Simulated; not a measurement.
Values are calculated unless marked as measured or tabulated.
The ruthenium ion Ru+, 43 electrons, occupied as [Kr] 4d7. Code: a radial shooting solver on a logarithmic mesh with Libxc functionals. Model: scalar-relativistic Kohn-Sham, exchange-only r2SCAN, spin-polarised, spherical densities, finite nucleus; open shells are filled with parallel spins first (spin-orbit coupling, left out, can overturn this in heavy ions); meta-GGA in the generalised Kohn-Sham scheme; Fermi nuclear charge, rms radius 4.4809 fm.

Local quantities along the radius. ELF = 1/(1 + alpha^2) is the electron localisation function; alpha = (tau - tau_W)/tau_unif compares the Pauli kinetic energy density with that of the uniform gas (summed over spins); s = |grad rho|/(2 (3 pi^2)^(1/3) rho^(4/3)) is the reduced gradient; r v_xc is r times the local exchange-correlation potential of spin up (hartree bohr, multiplicative part alone); 4 pi r^2 rho is in e/bohr. tau is taken from the large components.

r (bohr)    ELF    alpha       s    r v_xc  4 pi r^2 rho
0.003147  0.999  0.02474  0.5108   -0.1757         7.122
0.004231  0.999  0.02781  0.4949   -0.2161         11.34
0.005644  0.999  0.03284  0.4918   -0.2648         17.28
0.007527  0.998  0.04135  0.5009   -0.3232         25.26
0.01012   0.997  0.05711  0.5243   -0.3928         35.27
0.0135    0.992  0.08697  0.5632   -0.4684         45.37
0.018     0.978   0.1509  0.6204   -0.5504         53.24
0.0242    0.913   0.3087  0.6931   -0.6392         55.93
0.03228   0.682   0.6835  0.7385   -0.6411         52.61
0.04306   0.367    1.315  0.6436   -0.5712         47.97
0.05789   0.342    1.387  0.3847   -0.7000         50.40
0.07721   0.598   0.8191  0.2859   -0.9181         61.84
0.103     0.765   0.5541  0.3846    -1.046         69.89
0.1385    0.644   0.7431  0.5399    -1.065         60.74
0.1847    0.313    1.482  0.4805   -0.9624         46.23
0.2463    0.439    1.130  0.2151    -1.169         48.15
0.3311    0.750   0.5779  0.3179    -1.439         54.36
0.4417    0.719   0.6258  0.5966    -1.371         39.07
0.5938    0.248    1.741  0.7781   -0.9291         17.79
0.792     0.349    1.366  0.2805    -1.093         13.36
1.056     0.754   0.5715  0.3888    -1.404         13.93
1.42      0.667   0.7063  0.6841    -1.318         9.104
1.894     0.378    1.284   1.028   -0.9640         3.977
2.526     0.148    2.404   1.502   -0.7131         1.369
3.397     0.041    4.863   2.531   -0.4310        0.3561
4.53      0.006    12.96   5.156   -0.2612       0.06258
6.042     0.000    52.23   13.18   -0.1149      0.005874
8.124     0.000    363.2   46.12  -0.02807     0.0002184

On this mesh the ELF has minima near r = 0.050, 0.21, 0.69 bohr, which separate the shells, and maxima near 0.10 (0.77), 0.38 (0.78), 1.1 (0.75).

The calculation behind this needed 0.24 s of wall time on one thread (processor not recorded).
